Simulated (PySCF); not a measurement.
19F chemical shifts

- GFN2-xTB structure
- NMR shieldings at PBE0/pcSseg-1/GIAO
- program: PySCF
- equivalent nuclei averaged, non-relativistic, one computed conformer, no solvent model

Shieldings were converted by a linear fit to measured shifts: 19F (scatter 6.0 ppm rms, 7.0 ppm with the 5 outliers that the fit left out vs CFCl3, solution or neat liquid, with a term for F on sp3 carbon). A few per cent of atoms miss by over 2 rms, more outside the fitted compound classes.

Problem. Give the 19F shifts of `Fc1ccsc1`, `C/C(F)=C(\F)C(=O)Cl`.

Solution. 
```json
{"compound": "Fc1ccsc1", "environment": "aryl fluorine", "δ (ppm)": "-132.2"}
{"compound": "[CH3:1]/[C:2]([F:3])=[C:4](\\[F:5])[C:6](=[O:7])[Cl:8]", "environment": "F3: vinylic fluorine", "δ (ppm)": "-101.4"}
{"compound": "[CH3:1]/[C:2]([F:3])=[C:4](\\[F:5])[C:6](=[O:7])[Cl:8]", "environment": "F5: vinylic fluorine", "δ (ppm)": "-156.4"}
```

Problem. Order these by 19F shift, lowest first.
A. COc1ccccc1F
B. Cc1cnc(F)cp1
C. FCC1=C[C@@H]2C=C[C@H]1O2
D. C#C/C=C(/F)[C@@H](C)C=O
E. COc1ccc(F)cc1
F. C#C[C@@H](C[SiH3])CC(F)(F)F

Solution. C (-223.9 ppm, fluorine on an sp3 carbon), A (-134.8 ppm, aryl fluorine), E (-125.0 ppm, aryl fluorine), D (-78.0 ppm, vinylic fluorine), F (-66.6 ppm, fluorine of a CF3 group), B (-53.6 ppm, aryl fluorine).

Cost: 8 timed runs behind this (PBE0/pcSseg-1 NMR shielding; inputs of 9 to 19 atoms) took 10 to 80 s of wall time each (median 36 s), on one thread of Arm Neoverse N1 or Arm Neoverse V1 (where recorded). Some hosts were shared with other jobs, which can slow a run.
